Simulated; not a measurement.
H3BN, SMILES `B[NH+]` (charge 1, multiplicity 3).

Cartesian coordinates (Å):
SMILES: B[NH+]
```xyz
5

B     -0.5668    -0.0328    -0.0334
N      0.8846    -0.1369     0.0505
H     -0.9877     1.0932    -0.0490
H     -1.2099    -1.0356    -0.0790
H      1.8798     0.1120     0.1109
```
Charge +1, spin multiplicity 3.

### Question
Give the CASSCF energy, the corrected energy and the weight of the reference for the program with frozen-core fic-MRCISD+Q@CASSCF(2e,2o)/cc-pVTZ // PBE0-D3(BJ)/def2-TZVP.

### Answer

```json
{
 "CASSCF energy": "-80.5274 Ha",
 "corrected_energy": "-80.7974 Ha",
 "weight_of_the_reference": "0.919"
}
```
